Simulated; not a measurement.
The numbers below are computed, except where a source is named.
Question: These are the eigenvalues of the occupied orbitals of an atom or ion with whole-number occupations (eV). Level of theory: Dirac Kohn-Sham, PBE, spin-unpolarised, spherical densities, finite nucleus; Fermi nuclear charge, rms radius of each element as measured or else 0.836 A^(1/3) + 0.57 fm (a radial shooting solver on a logarithmic mesh with Libxc functionals).

1s1/2: -205890.9
2s1/2: -42397.19
2p1/2: -41455.08
2p3/2: -28806.68
3s1/2: -11433.52
3p1/2: -10942.40
3p3/2: -7869.966
3d3/2: -7072.024
3d5/2: -6566.184
4s1/2: -3311.872
4p1/2: -3064.326
4p3/2: -2181.205
4d3/2: -1790.650
4d5/2: -1652.490
4f5/2: -1141.072
4f7/2: -1100.065
5s1/2: -883.7131
5p1/2: -770.4264
5p3/2: -512.7762
5d3/2: -346.3490
5d5/2: -310.5996
6s1/2: -172.3343
6p1/2: -129.6885
5f5/2: -112.5493
5f7/2: -104.6144
6p3/2: -72.2885
6d3/2: -22.5146
6d5/2: -17.6319
7s1/2: -16.6963
7p1/2: -7.3595
7p3/2: -2.5633

Which element is it, and in what charge state? The configuration may be excited. Open shells, if any, fill j = l - 1/2 first.

Answer: Z = 115, moscovium, charge 0: Mc in [Rn] 5f14 6d10 7s2 7p3. The list shows which subshells hold electrons but not how many an open one holds; the 1s level, -7566.3 hartree, gives Z - s = 123.0 by -(Z - s)^2/2, which with screening and relativity narrows Z to a few neighbours, and the depths of the outer levels then fix element, charge and occupations together.

Timing: the calculation behind this took 0.23 s of wall time on one thread (processor not recorded).
